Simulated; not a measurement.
Values are calculated unless marked as measured or tabulated.
These are the eigenvalues of the occupied orbitals of an atom or ion with whole-number occupations (Ry). Code: a radial shooting solver on a logarithmic mesh with Libxc functionals. Model: scalar-relativistic Kohn-Sham, BLYP, spin-polarised, spherical densities, finite nucleus; Fermi nuclear charge, rms radius of each element as measured or else 0.836 A^(1/3) + 0.57 fm.

orbital  eigenvalue
1s        -11587.56
2s        -2277.106
2p        -1794.439
3s        -596.6912
3p        -466.2546
3d        -374.0855
4s        -162.5660
4p        -120.1989
4d        -85.07257
4f        -50.47941
5s        -38.47828
5p        -24.71141
5d        -12.43579
6s         -5.65443
6p         -2.44221
5f         -1.26580
7s         -0.42065
6d         -0.14965

Which element is it, and in what charge state? The configuration may be excited.

Answer. Z = 104, rutherfordium, charge 0: Rf in [Rn] 5f14 6d(up 1, down 1) 7s(up 1, down 1). The list shows which subshells hold electrons but not how many an open one holds; the 1s level, -5793.8 hartree, gives Z - s = 107.6 by -(Z - s)^2/2, which with screening and relativity narrows Z to a few neighbours, and the depths of the outer levels then fix element, charge and occupations together.

Timing: the calculation behind this took 3.6 s of wall time on one thread (processor not recorded).
